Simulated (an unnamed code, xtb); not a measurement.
Relative energy of two structures of C2HLiSe

We compare I, a singlet given by its coordinates, with II, `[Li][C]#C[SeH]`, a singlet. Both are isolated molecules in the gas phase, relaxed with r2SCAN-D4/def2-TZVP.

I (Å):

```xyz
5

C     1.2928    0.0534   -0.5914
C     0.8863   -0.0964    0.6082
Li   -0.8042    0.1978    1.5793
Se   -0.6217    0.6875   -0.8255
H     2.0439   -0.0001   -1.3567
```

Close contacts (Å): C1–C2 1.28, C1–Se4 2.03, C2–Li3 1.97, C2–Se4 2.22, Li3–Se4 2.46, C1–H5 1.07.

II (Å):

```
atom    x (Å)   y (Å)    z (Å)
   C  -0.3485  1.3968  -0.8975
   C  -1.4187  1.4978  -0.2957
  Li  -3.0578  1.6784   0.6347
  Se   1.1924  1.0725  -1.8243
   H   1.7688  2.4221  -1.6761
```

Energies in hartree; the thermal terms are from r2SCAN-D4/def2-TZVP harmonic frequencies (ideal gas, rigid rotor, one conformer each, 298.15 K, 1 atm) and include the zero-point energy:

```
                                 I            II
E, CCSD(T)/def2-TZVPP  −2484.232992  −2484.225949
    zero-point energy      0.019106      0.016635
         H(298 K) − E      0.025069      0.023120
         G(298 K) − E     −0.009579     −0.012086
```

Q: Work out ΔE, ΔE₀, ΔH and ΔG for I → II in kJ/mol (1 Eh = 2625.50 kJ/mol) and the equilibrium ratio [II]/[I].

A: 1. ΔE = −2484.225949 − (−2484.232992) = +0.007043 Eh = +18.49 kJ/mol.
2. ΔE₀ = ΔE + ΔZPE = +0.007043 + (−0.002471) Eh = +12.00 kJ/mol.
3. ΔH = ΔE + (−0.001949) Eh = +13.37 kJ/mol.
4. ΔG = ΔE + (−0.002507) Eh = +11.91 kJ/mol, so ΔS = (ΔH − ΔG)/T = +4.9 J/(mol K).
5. kT = 0.9442 mEh, so K = [II]/[I] = exp(−ΔG/kT) = exp(−4.80) ≈ 0.0082.

Structure I is favoured at this temperature. An error of 4 kJ/mol in ΔG would change K by a factor of 5. Mirror images and further conformers aren't counted.

Other levels gave ΔE = +26.5 (r2SCAN-D4/def2-TZVP); +19.0 (HF/def2-TZVPP); +13.7 (MP2/def2-TZVPP) kJ/mol. The correlated steps freeze 11 core orbitals; the filled d shell of Se is correlated; the last core shell of Li is correlated, in a basis made for valence electrons. Programs: unnamed code.

The unnamed code was a development build.
